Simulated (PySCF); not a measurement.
Here is a job for PySCF.
```python
from pyscf import gto, scf, dft
from pyscf.prop import polarizability

mol = gto.Mole()
mol.atom = '''
    B     0.003959    0.763420    0.318658
    F     0.347327    1.873618   -0.363944
    O     0.013413    0.830787    1.645157
    H     0.268364    1.671650    2.029571
    C    -0.396149   -0.550308   -0.494535
    C    -0.779699   -1.724897    0.408782
    C     0.731297   -0.965329   -1.453209
    H    -1.266604   -0.303281   -1.115419
    H    -1.078389   -2.583802   -0.188677
    H     0.064042   -2.011065    1.031163
    H    -1.602786   -1.449112    1.062076
    H     0.998007   -0.139691   -2.107999
    H     0.416363   -1.808384   -2.064461
    H     1.615264   -1.259079   -0.891530
'''
mol.basis = '6-31g'
mol.charge = 0
mol.spin = 0
mol.verbose = 4
mol.build()

mf = dft.RKS(mol)
mf.xc = 'pbe0'
mf.kernel()
alpha = mf.Polarizability().polarizability()[2, 2]
print('alpha_zz =', alpha)
```

**Question.** Estimate the polarisability along z that PBE0/6-31G, polarisability in PySCF returns for this input.

**Answer.** 47.1 bohr³

**Question.** What is the computed Mulliken (on the basis functions themselves) charges in atom order (PBE0/6-31G, polarisability)?

**Answer.** B1 0.70, F2 -0.33, O3 -0.60, H4 0.41, C5 -0.38, C6 -0.47, C7 -0.50, H8 0.18, H9 0.15, H10 0.17, H11 0.17, H12 0.18, H13 0.17, H14 0.16

**Question.** Predict the dipole moment from PBE0/6-31G, polarisability.

**Answer.** 0.84 D

**Question.** What total energy does PBE0/6-31G, polarisability give?

**Answer.** -318.731946 Ha

**Question.** Roughly what does it cost on one core?

**Answer.** very roughly 20 core-seconds.
